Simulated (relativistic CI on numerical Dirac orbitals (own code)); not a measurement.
**Cf97+: computed level list**

Computed by Dirac equation for one electron, model QED (radiative potential, 1s self-energy scaled to tabulated hydrogen-like ionisation energies) (own radial code, finite nucleus).

Configuration list: 1s, 2s, 2p, 3s, 3p, 3d, 4s, 4p, 4d, 4f, 5s, 5p, 5d, 5f, 5g, 6s, 6p, 6d. Levels of other configurations are missing.

The lowest level is 1s ²S1/2, with 100 % of that term; Hund's rules for 1s give ²S with J = 1/2, in agreement.

```csv
No.,Configuration,Term,J,E (10³ cm⁻¹),%,Landé g,Lifetime (s)
1,1s,²S,1/2,0,100,1.604,
2,2p,²P°,1/2,912446,100,0.562,1.64e-17
3,2s,²S,1/2,913357,100,1.898,
4,2p,²P°,3/2,962668,100,1.264,2.01e-17
5,3p,²P°,1/2,1097614,100,0.621,6.16e-17
6,3s,²S,1/2,1097883,100,1.958,6.15e-16
7,3d,²D,3/2,1112567,100,0.768,1.32e-16
8,3p,²P°,3/2,1112601,100,1.302,6.27e-17
9,3d,²D,5/2,1116226,100,1.171,1.60e-16
10,4p,²P°,1/2,1160126,100,0.642,1.51e-16
11,4s,²S,1/2,1160236,100,1.978,9.87e-16
12,4d,²D,3/2,1166339,100,0.782,2.95e-16
13,4p,²P°,3/2,1166353,100,1.316,1.44e-16
14,4f,²F°,5/2,1167895,100,0.840,7.11e-16
15,4d,²D,5/2,1167899,100,1.184,3.64e-16
16,4f,²F°,7/2,1168628,100,1.127,7.59e-16
17,5p,²P°,1/2,1188128,100,0.651,3.02e-16
18,5s,²S,1/2,1188183,100,1.987,1.65e-15
19,5d,²D,3/2,1191262,100,0.788,5.60e-16
20,5p,²P°,3/2,1191269,100,1.323,2.77e-16
21,5f,²F°,5/2,1192059,100,0.846,1.35e-15
22,5d,²D,5/2,1192062,100,1.190,6.92e-16
23,5g,²G,7/2,1192436,100,0.878,2.42e-15
24,5f,²F°,7/2,1192437,100,1.133,1.44e-15
25,5g,²G,9/2,1192658,100,1.101,2.49e-15
26,6p,²P°,1/2,1202968,100,0.656,5.29e-16
27,6s,²S,1/2,1202999,100,1.992,2.62e-15
28,6d,²D,3/2,1204759,100,0.792,9.52e-16
29,6p,²P°,3/2,1204763,100,1.326,4.76e-16
30,6d,²D,5/2,1205222,100,1.193,1.18e-15
```

Energies count from the lowest computed level; ° marks odd parity; lifetimes are radiative, by E1, M1, E2, M2 decay to levels of this space only; some are left blank where a channel outside the calculation adds to the decay or the decay crosses a small, uncertain gap.

Time and hardware: a run of the calculation behind this took 1.4 s of wall time on one thread (processor not recorded).
